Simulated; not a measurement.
Values are calculated unless marked as measured or tabulated.
Q: Excited configurations of Cf III: one electron is placed in a higher orbital outside [Rn] 5f9. The ground configuration is [Rn] 5f10. Level of theory: Dirac Kohn-Sham, LDA (Slater exchange, Perdew-Wang correlation), spin-unpolarised, spherical densities, finite nucleus; open shells fill j = l - 1/2 first; Fermi nuclear charge, rms radius 5.84 fm (estimated from 0.836 A^(1/3) + 0.57 fm) (a radial shooting solver on a logarithmic mesh with Libxc functionals). Excitation = E - E(ground); binding = E(ion) - E, where the ion is the core of charge +3; n* = 3/sqrt(2 binding) in atomic units, and the quantum defect is n - n*.

outer orbital  excitation (eV)  binding (eV)     n*  quantum defect  eigenvalue (eV)  <r> (bohr)
6d3/2                    4.888        19.642  2.497           3.503          -15.247       2.484
6f5/2                   16.660         7.870  3.945           2.055           -6.259       5.751
7s1/2                    3.806        20.724  2.431           4.569          -17.428       3.167
7p1/2                    8.394        16.137  2.755           4.245          -13.426       3.708
7d3/2                   15.216         9.314  3.626           3.374           -7.768       5.861

Estimate the row for 7f5/2.

A: excitation (eV) 19.320; binding (eV) 5.210; n* 4.848; quantum defect 2.152; eigenvalue (eV) -4.330; <r> (bohr) 10.00. The Delta-SCF ionisation energy is 24.530 eV (NIST Atomic Spectra Database: 22.4 eV, semi-empirical). Self-interaction in the functional shifts the binding energies and quantum defects, so they are the method's values and not measured ones. Spin polarisation and multiplet splitting are left out, so open shells lie too high by an amount that depends on their filling.

Beside tabulated values, note that spin-unpolarised runs miss the spin-polarisation part of the exchange energy of open shells.

Timing: 8 timed runs behind this needed 0.25 to 0.29 s of wall time each (median 0.28 s), on one thread (processor not recorded).
